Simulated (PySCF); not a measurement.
trans-RuCl2(CO)4, C4Cl2O4Ru (singlet state).
Bonds: Ru1–Cl2, Ru1–Cl3, Ru1–C4, Ru1–C6, Ru1–C8, Ru1–C10, C4–O5, C6–O7, C8–O9, C10–O11.

Computed by this run: PBE0-D3(BJ)/def2-SVP geometry optimisation, gas phase, def2 core potentials past Kr in PySCF 2.14.0; density fitting, grid level 1; the optimiser is geomeTRIC in internal coordinates, started from a GFN2-xTB structure with every atom displaced at random (about 0.03 Å).

The end geometry, which sets the zero of energy:
```
atom  x, y, z in Å
Ru1     0.0084   -0.0077    0.0030
Cl2     0.0551   -0.0024    2.4074
Cl3    -0.0410   -0.0066   -2.4014
C4      1.9647   -0.0199   -0.0361
O5      3.0948   -0.0271   -0.0598
C6     -1.9491    0.0030    0.0310
O7     -3.0794    0.0085    0.0410
C8      0.0208    1.9493    0.0020
O9      0.0318    3.0795    0.0004
C10    -0.0015   -1.9660    0.0149
O11    -0.0065   -3.0961    0.0285
```

**Question.** These geometries come from the run, each turned onto the end geometry. Order them by energy, lowest first.
A.
```
atom  x, y, z in Å
Ru1     0.0177   -0.0400   -0.0010
Cl2     0.0107    0.0570    2.4003
Cl3    -0.1083   -0.0090   -2.4136
C4      1.9771    0.0380   -0.0325
O5      3.1000    0.0600   -0.0469
C6     -1.9486   -0.0669    0.0218
O7     -3.0789   -0.0941    0.0456
C8      0.1203    1.9503   -0.0055
O9      0.1366    3.0779    0.0341
C10    -0.0471   -1.9627    0.0153
O11    -0.0816   -3.0961    0.0133
```
B.
```
atom  x, y, z in Å
Ru1     0.0165   -0.0140    0.0012
Cl2     0.0401    0.0321    2.4057
Cl3    -0.0656    0.0135   -2.4027
C4      1.9709   -0.0299   -0.0367
O5      3.1012   -0.0456   -0.0573
C6     -1.9453   -0.0069    0.0273
O7     -3.0748   -0.0090    0.0382
C8      0.0298    1.9517    0.0003
O9      0.0286    3.0812    0.0117
C10     0.0024   -1.9637    0.0173
O11    -0.0057   -3.0948    0.0258
```
C.
```
atom  x, y, z in Å
Ru1     0.0246   -0.0121    0.0002
Cl2     0.0233    0.0565    2.4030
Cl3    -0.0721    0.0221   -2.3934
C4      1.9717   -0.0649   -0.0402
O5      3.1071   -0.0994   -0.0602
C6     -1.9265   -0.0035    0.0263
O7     -3.0599   -0.0007    0.0410
C8      0.0119    1.9580   -0.0023
O9     -0.0153    3.0857    0.0205
C10     0.0178   -1.9480    0.0169
O11     0.0155   -3.0793    0.0190
```
D.
```
atom  x, y, z in Å
Ru1     0.0620   -0.0789    0.0065
Cl2     0.0151   -0.0076    2.4216
Cl3    -0.0919   -0.0198   -2.4646
C4      1.9996    0.0041   -0.0267
O5      3.0190   -0.0192   -0.0369
C6     -1.9100    0.0195    0.0230
O7     -2.9965    0.0098    0.0654
C8      0.0479    1.9132   -0.0339
O9     -0.0057    3.0406    0.0293
C10    -0.0103   -1.9090    0.0265
O11    -0.0311   -3.0380    0.0206
```
E.
```
atom  x, y, z in Å
Ru1     0.0451   -0.0346   -0.0018
Cl2     0.0313    0.0805    2.4000
Cl3    -0.1011   -0.0093   -2.4300
C4      2.0126   -0.1034   -0.0270
O5      3.1032   -0.1695   -0.0374
C6     -1.9310    0.0445    0.0177
O7     -3.0503    0.0598    0.0494
C8     -0.0242    1.9704   -0.0053
O9     -0.1055    3.0953    0.0502
C10     0.0547   -1.9418    0.0108
O11     0.0634   -3.0773    0.0043
```

**Answer.** B (0.002 eV), C (0.014 eV), A (0.067 eV), E (0.172 eV), D (1.408 eV).

In the order of the answer:

```json
{"step": "5", "E above end (eV)": "0.002", "largest force (eV/Å)": "0.14", "rms force component (eV/Å)": "0.036", "rms distance from end (Å)": "0.019", "rms bond change (Å)": "0.004", "bond most changed (Å)": "Ru1–C8 +0.009"}
{"step": "3", "E above end (eV)": "0.014", "largest force (eV/Å)": "0.80", "rms force component (eV/Å)": "0.232", "rms distance from end (Å)": "0.042", "rms bond change (Å)": "0.010", "bond most changed (Å)": "Ru1–C10 -0.022"}
{"step": "2", "E above end (eV)": "0.067", "largest force (eV/Å)": "1.22", "rms force component (eV/Å)": "0.353", "rms distance from end (Å)": "0.079", "rms bond change (Å)": "0.017", "bond most changed (Å)": "Ru1–C8 +0.036"}
{"step": "1", "E above end (eV)": "0.172", "largest force (eV/Å)": "5.71", "rms force component (eV/Å)": "1.449", "rms distance from end (Å)": "0.087", "rms bond change (Å)": "0.028", "bond most changed (Å)": "Ru1–C10 -0.051"}
{"step": "0", "E above end (eV)": "1.408", "largest force (eV/Å)": "21.13", "rms force component (eV/Å)": "5.382", "rms distance from end (Å)": "0.067", "rms bond change (Å)": "0.061", "bond most changed (Å)": "Ru1–C10 -0.127"}
```

The cost below is that of the whole optimisation. On Arm Neoverse V2, one thread, shared host, this took 3.5 min wall and 0.81 GiB of memory at its peak.
